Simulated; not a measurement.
All-electron atom: the cerium ion Ce3+ in [Xe] 4f1 (the NIST ground configuration).

Calculated with a radial shooting solver on a logarithmic mesh with Libxc functionals: Dirac Kohn-Sham, RPBE, spin-unpolarised, spherical densities, point nucleus; open shells fill j = l - 1/2 first.

Energy parts (Ry):
total: -17728.4750
kinetic: 19022.2341
electron-nucleus: -43088.1607
Hartree: 6757.1055
exchange-correlation: -419.6539

Orbitals (lengths in bohr, moments of r in powers of bohr):
orbital  occ.  eigenvalue (Ry)   <1/r>      <r>
1s1/2       2        -2959.161   63.36  0.02457
2s1/2       2        -475.0636   14.94   0.1047
2p1/2       2        -448.5553   14.91  0.08795
2p3/2       4        -415.7339   13.51  0.09415
3s1/2       2        -103.6563   5.391   0.2782
3p1/2       2        -92.44531   5.302   0.2680
3p3/2       4        -85.99380   4.952   0.2802
3d3/2       4        -66.42569   4.817   0.2513
3d5/2       6        -65.04039   4.728   0.2551
4s1/2       2        -22.35202   2.233   0.6372
4p1/2       2        -18.18878   2.129   0.6561
4p3/2       4        -16.80468   2.014   0.6832
4d3/2       4         -9.97561   1.797   0.7385
4d5/2       6         -9.73299   1.769   0.7481
5s1/2       2         -4.67073  0.8831    1.504
5p1/2       2         -3.51751  0.7881    1.667
5p3/2       4         -3.30639  0.7503    1.738
4f5/2       1         -2.11124   1.236    1.057
4f7/2       0         -2.08612   1.226    1.066
5d3/2       0         -1.75037  0.5499    2.333
5d5/2       0         -1.72726  0.5425    2.362
6s1/2       0         -1.52680  0.3788    3.388

The highest occupied level is 4f5/2 at -28.725 eV. For comparison, the ionisation energy in NIST's Atomic Spectra Database is 36.91 eV (semi-empirical). In exact Kohn-Sham theory the highest level is minus the ionisation energy, but local and semilocal functionals leave it too shallow, through self-interaction and a potential that decays too fast; potentials with the right tail come closer. The density falls to 0.001 e/bohr^3 at r = 3.47 bohr.

Beside tabulated values, note that spin-unpolarised runs miss the spin-polarisation part of the exchange energy of open shells.

The calculation behind this took 0.21 s of wall time on one thread of Arm Neoverse N1. The host was shared with other jobs.
